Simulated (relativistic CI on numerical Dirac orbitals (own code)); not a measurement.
**One change at a time: Og LXXX**

Base calculation: Dirac-Coulomb-Breit CI, separate exchange-only KLI orbitals for each configuration, model QED (radiative potential, 1s self-energy scaled to tabulated hydrogen-like ionisation energies up to Z = 110 and extrapolated), unscaled Slater integrals.

Configuration list (outside the closed core [Ar] 3d10): 4s²4p⁶4d³, 4s²4p⁶4d²4f, 4s²4p⁵4d⁴, 4s4p⁶4d⁴, 4s4p⁶4d³4f, 4s²4p⁶4d4f5s, 4s²4p⁶4d²5s, 4s²4p⁶4d²5p, 4s²4p⁵4d³5s, 4s²4p⁶4d²5d, 4s²4p⁶4d4f², 4s²4p⁶4f³, 4s4p⁶4d4f³, 4s²4p⁶4f²5s, 4s²4p⁶4f²5p, 4s²4p⁶4d5s², 4s²4p⁶4f5s², 4s4p⁶4d4f5s², 4s²4p⁶5s²5p. Double excitations out of closed p, d and f shells are left out; levels of such configurations are missing from the list, as are those of other unlisted configurations, and high levels can miss mixing partners. These lack a partner that the ground configuration has and come out too high: 4s²4p⁵4d³5s, 4s²4p⁶4d²5d.

The lowest level and the first level of each name with at least 55 % of one term (blank where a level has no safe partner in the second run):

```json
{"Level": "4s²4p⁶4d³ ²D3/2", "Base (eV)": "0.000", "Shift (eV)": "0.000"}
{"Level": "4s²4p⁶4d³ ⁴F5/2", "Base (eV)": "200.402", "Shift (eV)": "-0.305"}
{"Level": "4s²4p⁶4d³ ²D5/2", "Base (eV)": "228.061", "Shift (eV)": "+0.524"}
{"Level": "4s²4p⁶4d³ ⁴F7/2", "Base (eV)": "407.268", "Shift (eV)": "-0.418"}
{"Level": "4s²4p⁶4d³ ²H11/2", "Base (eV)": "418.959", "Shift (eV)": "-0.626"}
{"Level": "4s²4p⁶4d³ ²F7/2", "Base (eV)": "425.124", "Shift (eV)": "+0.013"}
{"Level": "4s²4p⁶4d²4f ⁴I°9/2", "Base (eV)": "583.992", "Shift (eV)": "-0.506"}
{"Level": "4s²4p⁵4d⁴ ²K°15/2", "Base (eV)": "750.557", "Shift (eV)": "-0.661"}
```

At this charge energies of transitions that change n are usually good to better than 1 %, and those within a shell (Δn = 0) to a few per cent.

Question: One thing was changed in a second run, which moved the levels as shown. Which?
A. configuration mixing switched off
B. Breit term removed
C. valence Slater integrals scaled by 0.9
D. QED terms removed

Answer: A. Configuration mixing switched off. Without mixing, levels that were pushed by configurations of the same parity and J return to their single-configuration places.

LS names give the leading component of a level, which can be under half, so a name can repeat, a term be missing and a line seem to break the LS rules.

Time and hardware: of two timed runs behind this, the shorter took 1.4 s of wall time and the longer 1.5 s, on one thread of Arm Neoverse V2. The hosts were shared with other jobs.
